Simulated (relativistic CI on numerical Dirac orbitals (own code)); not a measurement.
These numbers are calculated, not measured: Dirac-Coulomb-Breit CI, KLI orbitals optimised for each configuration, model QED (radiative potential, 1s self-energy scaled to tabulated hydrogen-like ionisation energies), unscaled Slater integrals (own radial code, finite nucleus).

The strongest absorption lines from the ground level of an ion, among the configurations computed and to levels below about 221 eV (vacuum wavelength in Å, gf): 66.675 (1.9), 67.484 (1.4), 68.588 (0.83), 69.952 (0.12), 70.311 (0.36), 72.411 (0.12), 73.185 (0.21), 74.241 (0.24).

(1) Which ion is it?
A. Db30+
B. Es24+
C. Rg36+
D. Hs33+

Results:

(1) A. Db30+ has 75 electrons and the ground level 5s2 5p6 5d7 4F_9/2; the strongest line goes to 5s2 5p6 5d6 5f 4G°_11/2. The pattern of lines fixes the number of electrons, and along that sequence the line energies rise steadily with the charge (about as its square where n changes within one kind of shell, about linearly where n is kept but much faster in heavy ions where fine structure, which grows about as Z⁴, sets the gap, and irregularly where shells cross), which fixes Z. Configurations outside the model, such as inner-shell arrays, can give stronger lines. At this charge energies of transitions that change n are usually good to better than 1 %, and those within a shell (Δn = 0) to a few per cent. Terms inside the open d or f shell come out 10 to 20 % too wide with unscaled integrals.

LS names give the leading component of a level, which can be under half, so a name can repeat, a term be missing and a line seem to break the LS rules.

The run behind this needed 2.3 s of wall time on one thread (processor not recorded).
